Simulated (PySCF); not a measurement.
Structure problem from calculated spectra and properties.

Formula: C4H6Cl2Ge.

| Property | Result |
| --- | --- |
| Triplet | lowest triplet excitation (Tamm–Dancoff): 4.34 eV [TDA wB97X-D/def2-SVPD] |
| NMR, other nuclei | isotropic shieldings of nuclei other than C and H, by class: 895 (2 Cl), 1199 (1 Ge) ppm [GIAO B3LYP/pcSseg-1 (pcSseg-2 on Ge)] |
| 13C NMR | chemical shifts (computed TMS as zero) by class: 144.2 (2 C), 143.5 (2 C) ppm [GIAO B3LYP/pcSseg-1 (pcSseg-2 on Ge)] |
| Polarisability | 103.9 au [wB97X-D/def2-SVPD] |
| UV, strongest line | among the 15 lowest singlet transitions: S3 at 6.77 eV (183 nm, f = 0.397) [TDDFT wB97X-D/def2-SVPD] |
| UV, first state | lowest singlet excitation: 6.26 eV (198 nm, f = 0.001) [TDDFT wB97X-D/def2-SVPD] |
| Dipole | 3.06 D [wB97X-D/def2-SVPD] |
| Rotational structure | rotational constants A, B, C: 1.257, 1.208, 0.981 GHz [PBE0-D3(BJ)/def2-SVP] |
| XPS | Cl2p3/2 205.6 (×2), C1s 290.7 (×2), C1s 290.9 (×2), Cl1s 2828.2 (×2) eV [ΔSCF SCAN, pcX-2 on the ionised atom, pcseg-1 elsewhere, spin-free X2C, 2p3/2 from a spin–orbit splitting computed afterwards within the 2p shell] |

Gas-phase values; electronic properties from PySCF, density fitting. Levels stand in brackets. One conformer (not necessarily the lowest) at the PBE0-D3(BJ)/def2-SVP geometry, without solvent, vibrations or thermal averaging. Relativistic effects, spin–orbit coupling among them, are left out (core-ionisation runs apart) although an element past zinc is present. NMR classes are plain means over equivalent atoms (diastereotopic ones count apart unless rotation or inversion swaps them), as if these changed places fast.

Task: Propose a structure and show how it fits.

Result: 4 carbons fall into 2 classes; from least to most shielded: carbon bonded to C and 2 H (144.2 ppm, 2 C), carbon bonded to C, Ge and H (143.5 ppm, 2 C). The other shieldings belong to: 895 ppm, chlorine bonded to Ge; 1199 ppm, germanium bonded to 2 C and 2 Cl. The core levels belong to: Cl2p3/2 205.6 eV, chlorine bonded to Ge; C1s 290.7 eV, carbon bonded to C, Ge and H; C1s 290.9 eV, carbon bonded to C and 2 H; Cl1s 2828.2 eV, chlorine bonded to Ge. One atom of each topological class was ionised and stands for its class. No core level of Ge was computed. By its constants the optimised geometry is an asymmetric top. Structure: `C=[CH][Ge]([Cl])([Cl])[CH]=C` (Ge(vinyl)2Cl2). The assignments are read from this structure; whether some other isomer fits the data as well wasn't checked. NMR values of atoms bound to Ge lack the spin–orbit term that these neighbours bring.

Time and hardware: 4 timed runs behind this (inputs of 13 atoms) needed 1.8 to 5.4 min of wall time each, on one thread of Intel Xeon at 2.5 GHz. Among them: B3LYP/pcSseg-1 Ge:pcSseg-2 NMR shielding, 1.8 min; TDDFT wB97X-D/def2-SVPD, 3.5 min; PBE0-D3(BJ)/def2-SVP geometry optimisation, 5.4 min. The times give a sense of scale, and aren't a controlled comparison. The hosts were shared with other jobs, which can slow a run.
